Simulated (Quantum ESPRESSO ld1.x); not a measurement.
Question: Rn II, configuration [Xe] 4f14 5d9.5 6s2 6p5 7p0.5 (fractional occupations, a model configuration). All-electron calculation, Dirac Kohn-Sham, Engel-Vosko exchange with Perdew-Wang LDA correlation, spin-unpolarised, spherical densities, point nucleus; open shells fill j = l - 1/2 first. Program: ld1.x of Quantum ESPRESSO 7.5. Some entries of the table are withheld. Estimate them.

orbital  occ.  eigenvalue (eV)  <r^2> (bohr^2)
1s1/2       2         -98477.0       0.0003147
2s1/2       2         -17927.9             (1)
2p1/2       2         -17237.4        0.003279
2p3/2       4         -14487.5        0.004453
3s1/2       2         -4408.01         0.03034
3p1/2       2              (2)         0.02747
3p3/2       4              (3)         0.03371
3d3/2       4         -2976.35         0.02553
3d5/2       6         -2846.14         0.02721
4s1/2       2         -1062.81          0.1434
4p1/2       2         -926.258          0.1445
4p3/2       4         -769.971          0.1740
4d3/2       4         -550.479          0.1775
4d5/2       6         -521.355          0.1873
4f5/2       6         -234.909             (4)
4f7/2       8         -227.865             (5)
5s1/2       2         -215.656          0.6615
5p1/2       2         -166.324          0.7386
5p3/2       4         -133.677          0.8959
5d3/2       4         -62.9332           1.254
5d5/2     5.5         -58.4389           1.335
6s1/2       2         -33.6590           3.671
6p1/2       2         -21.4719           4.961
6p3/2       3         -17.2239           6.330
7p1/2     0.5          -5.0976           38.44
7p3/2       0          -4.6003           46.38

Answer: 
(1) 2s1/2 <r^2> (bohr^2): 0.004690
(2) 3p1/2 eigenvalue (eV): -4097.34
(3) 3p3/2 eigenvalue (eV): -3475.21
(4) 4f5/2 <r^2> (bohr^2): 0.1935
(5) 4f7/2 <r^2> (bohr^2): 0.1989

Cost: the calculation behind this took 0.97 s on one thread of Intel Xeon at 2.6 GHz. The host was shared with other jobs.
